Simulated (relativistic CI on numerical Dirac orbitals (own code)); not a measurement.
Forbidden transitions in Th⁸²⁺

These numbers are calculated, not measured: Dirac-Coulomb-Breit CI, KLI orbitals optimised for each configuration, model QED (radiative potential, 1s self-energy scaled to tabulated hydrogen-like ionisation energies), unscaled Slater integrals (own radial code, finite nucleus).

Configuration list (outside the closed core 1s2): 2s2 2p4, 2s 2p5, 2p6, 2s2 2p3 3s, 2s2 2p3 3p, 2p5 3s, 2s2 2p3 3d, 2p5 3p, 2p5 3d, 2s 2p4 3s, 2s 2p4 3p, 2s 2p4 3d, 2s2 2p3 4s, 2s2 2p3 4p, 2s2 2p3 4d, 2s2 2p3 4f. Levels of other configurations are missing.

```csv
λ vac (nm),Lower,Upper,Type,A (s⁻¹),gf,Branching (%)
0.07066,2s2 2p4 3P_2 [1],2s2 2p3 3p 1D_2 [58],E2,2.16e+12,8.09e-04,9.7
0.07092,2s2 2p4 3P_2 [1],2s2 2p3 3p 3D_3 [56],E2,2.58e+12,1.36e-03,16.1
0.07092,2s2 2p4 3P_2 [1],2s2 2p3 3p 3F_4 [55],E2,4.56e+12,3.10e-03,25.9
0.07094,2s2 2p4 3P_2 [1],2s2 2p3 3p 1P_1 [54],E2,2.89e+12,6.53e-04,16.4
0.07099,2s2 2p4 3P_2 [1],2s2 2p3 3p 3P_2 [53],E2,1.77e+12,6.70e-04,10.6
0.07101,2s2 2p4 3P_2 [1],2s2 2p3 3p 5P_3 [51],E2,1.91e+12,1.01e-03,12.2
0.08852,2s2 2p4 3P_2 [1],2s2 2p3 3p 3P_0 [18],E2,8.99e+12,1.06e-03,39.0
0.08865,2s2 2p4 1D_2 [4],2s2 2p3 3p 1D_2 [58],E2,4.45e+12,2.62e-03,19.9
0.08872,2s2 2p4 1D_2 [4],2s2 2p3 3p 3P_1 [57],E2,3.22e+12,1.14e-03,15.0
0.08899,2s2 2p4 3P_2 [1],2s2 2p3 3p 3P_1 [16],E2,3.52e+12,1.25e-03,23.8
0.08900,2s2 2p4 3P_2 [1],2s2 2p3 3p 3D_3 [15],E2,3.51e+12,2.91e-03,23.5
0.08906,2s2 2p4 3P_1 [3],2s2 2p3 3p 3P_2 [53],E2,1.54e+12,9.14e-04,9.2
0.08906,2s2 2p4 1D_2 [4],2s2 2p3 3p 3F_4 [55],E2,1.73e+12,1.85e-03,9.8
0.08927,2s2 2p4 1S_0 [2],2s2 2p3 3p 3P_2 [17],E2,1.79e+12,1.07e-03,12.4
0.09568,2s2 2p4 1D_2 [4],2s2 2p3 3p 3P_2 [36],E2,2.94e+12,2.02e-03,33.7
0.09602,2s2 2p4 3P_2 [1],2s2 2p3 3p 3D_2 [14],E2,5.99e+12,4.14e-03,75.5
0.09602,2s2 2p4 3P_2 [1],2s2 2p3 3p 3P_1 [13],E2,4.33e+12,1.79e-03,87.6
0.09612,2s2 2p4 3P_1 [3],2s2 2p3 3p 3F_2 [34],E2,3.92e+12,2.72e-03,82.2
0.09615,2s2 2p4 1D_2 [4],2s2 2p3 3p 3F_3 [35],E2,5.10e+12,4.95e-03,80.5
0.09664,2s2 2p4 1S_0 [2],2s2 2p3 3p 3D_2 [14],E2,1.66e+12,1.16e-03,20.9
```

Terms are leading LS components. Brackets give the number of a level in order of energy, since labels repeat. The list gives strong lines, with weight on those to low levels, among the lowest 200 of 342 levels, so that lines to higher ones, which can be the strongest, are missing. Levels whose partners in the same complex of configurations lie outside the list can be far off, and so can their lines. Rates are taken at the computed energies, electric ones in the length gauge.

At this charge energies of transitions that change n are usually good to better than 1 %, and those within a shell (Δn = 0) to a few per cent.

LS names give the leading component of a level, which can be under half, so a name can repeat, a term be missing and a line seem to break the LS rules.

Timing: the run behind this took 1 s of wall time on one thread (processor not recorded).
